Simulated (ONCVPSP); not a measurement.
## tellurium (Te): ONCV pseudisation with LDA (Perdew-Wang 92), fully relativistic reference atom.

```json
{"Element": "tellurium", "Generator": "ONCVPSP 4.0.1", "Type": "optimised norm-conserving Vanderbilt (ONCV)", "Functional": "LDA (Perdew-Wang 92)", "Relativity": "fully relativistic", "Frozen core": "[Kr] 4d10", "Valence charge": "6", "Reference configuration": "5s1.5 5p4.5", "Partial waves": "5s: rc 1.50 bohr, ncon 4, nbas 8, qcut 3.4 1/bohr, 3 projectors, debl 2.9 Ha; 5p: rc 1.60 bohr, ncon 3, nbas 6, qcut 5.9 1/bohr, 3 projectors, debl 3.1 Ha", "Local potential": "polynomial inside 1.35 bohr (lpopt 5, dvloc0 4 Ha)", "Core correction": "Teter function, parameters optimised by the program"}
```

Open shells are filled in proportion to 2j + 1.

**Question.** Is a potential produced?

**Answer.** No. ONCVPSP 4.0.1 stopped with "optimize: ERROR ps0norm > uunorm, code will stop": the continuity conditions at rc already need more norm inside rc than the all-electron wave has, so norm conservation cannot be met. It happened in the s channel.

Timing: the ONCVPSP run behind this lasted 0.45 s of wall time on one thread (processor not recorded).
